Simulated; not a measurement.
Reactions of BrFGaH, SMILES `[F][GaH][Br]`.

Program: an electronic-structure code. Geometries: PBE0-D4/def2-TZVP. ΔE: electronic, gas phase. CBS: MP2 limit from def2 TZ/QZ plus the TZ coupled-cluster correction, frozen cores. This one scheme is used for every species, atoms too. Functionals use def2-TZVPP. No spin–orbit coupling; open shells (•) take unrestricted orbitals. Spin–orbit coupling would lower the free atoms: a little for F; clearly for Br, Ga. Elements past krypton have def2 core potentials. Bonds to Br, Ga, I, Se are less sure, by a few kJ/mol each and by 10 to 20 or more in all where they break to atoms, as the def2 sets lack core-valence functions. Scalar relativity is left out up to krypton. One conformer a species, not always the lowest.

```json
{"reaction": "`[F][GaH][Br]` + HBr → `[Br][GaH][Br]` + H–F", "MP2/CBS(def2) (kJ/mol)": "-52", "B2PLYP (kJ/mol)": "-36"}
{"reaction": "`[F][GaH][Br]` + HI → `[F][GaH][I]` + HBr", "MP2/CBS(def2) (kJ/mol)": "-7", "B2PLYP (kJ/mol)": "-1"}
{"reaction": "`[F][GaH][Br]` + `CC(C)N` → `CC(C)[NH][GaH][F]` + HBr", "MP2/CBS(def2) (kJ/mol)": "75", "B2PLYP (kJ/mol)": "84"}
{"reaction": "`[F][GaH][Br]` + HCl → `[Cl][GaH][Br]` + H–F", "MP2/CBS(def2) (kJ/mol)": "-39", "B2PLYP (kJ/mol)": "-26"}
{"reaction": "`[F][GaH][Br]` → Br• + F• + Ga• + H•", "MP2/CBS(def2) (kJ/mol)": "1149", "B2PLYP (kJ/mol)": "1072"}
{"reaction": "`[F][GaH][Br]` + dimethylamine → `C[N](C)[GaH][Br]` + H–F", "MP2/CBS(def2) (kJ/mol)": "18", "B2PLYP (kJ/mol)": "44"}
{"reaction": "`[F][GaH][Br]` → Br• + `[F][GaH]`•", "MP2/CBS(def2) (kJ/mol)": "430", "B2PLYP (kJ/mol)": "384"}
{"reaction": "`[F][GaH][Br]` + H₂Se → `[F][GaH][SeH]` + HBr", "MP2/CBS(def2) (kJ/mol)": "20", "B2PLYP (kJ/mol)": "23"}
{"reaction": "`[F][GaH][Br]` + H₂O → `[OH][GaH][Br]` + H–F", "MP2/CBS(def2) (kJ/mol)": "16", "B2PLYP (kJ/mol)": "24"}
{"reaction": "`[F][GaH][Br]` + silanol → `[F][GaH][O][SiH3]` + HBr", "MP2/CBS(def2) (kJ/mol)": "50", "B2PLYP (kJ/mol)": "49"}
```

Question: Give the CCSD(T)/CBS values in the same order. (Estimate.)

Answer: The calculation gave: -47, -3, 75, -35, 1103, 24, 413, 20, 19, 48 kJ/mol.

Largest T1 diagnostic: 0.017, for `[F][GaH]`•.

Wall-clock times of runs on species here (2 to 15 atoms): PBE0-D4/def2-TZVPP single point (19 runs), 0.15 to 13 s each on 2 to 4 threads, plus one NVIDIA H100 GPU for 2 of the runs; CCSD(T)/def2-TZVPP single point (19 runs), 0.25 s to 1.7 min each on 2 to 4 threads, plus one NVIDIA H100 GPU for 4 of the runs; PBE0-D4/def2-TZVP relaxation (19 runs), 0.65 to 43 s each on 2 to 4 threads, plus one NVIDIA H100 GPU for 3 of the runs; PBE0-D4/def2-TZVP vibrational analysis (17 runs), 0.8 s to 2 min each on 2 to 4 threads, plus one NVIDIA H100 GPU for one of the runs. They ran on AMD EPYC 7R13 or Arm Neoverse V2 (where recorded). Some hosts and some GPUs were shared, and the program was a development build.
